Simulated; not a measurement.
Relaxation path of LiO3 (start arrangement: zigzag chain, atoms in the order O-Li-O-O). Method: B3LYP (VWN5)-D3(BJ)/def2-TZVP, unrestricted as run.

```xyz
4

O     -0.4286     0.0000    -2.2374
Li     0.4286     0.0000    -0.7458
O     -0.4286     0.0000     0.7458
O      0.4286     0.0000     2.2374
```
Charge 0, spin multiplicity 2.

Energy above the end point at the optimiser's evaluations (trial steps that it rejected included):

```
evaluation | kcal/mol
        1 | ############################## 68.68
        2 | ############## 32.73
        4 | ### 7.02
        5 | # 3.37
        6 | # 1.76
        8 | # 1.19
        9 |  0.74
       11 |  0.14
       12 |  0.07
       13 |  0.06
       15 |  0.05
       16 |  0.06
       17 |  0.04
       19 |  0.02
       20 |  0.02
       22 |  0.00
       23 |  0.00
       24 |  0.00
       26 |  0.00
       27 |  0.00
```

Distances along the way (Å):

```tsv
evaluation	O3–O4
1	1.72
6	1.21
11	1.21
16	1.21
21	1.21
27	1.21
```

Outcome: the atoms rearrange to a network that is a cis-bent chain O–Li–O–O; minimum (Cs). <S²> is 1.76 against 0.75 for a pure state, so the energy is that of a mixture of spin states. The multiplicity was held at 2; other spin states were not compared, and one may lie lower. Another start of this set ends 27.0 kcal/mol lower at this level (planar, 5 bonds (1 Li with 3 neighbours, 2 O with 2 neighbours, 1 O with 3 neighbours); C2v).
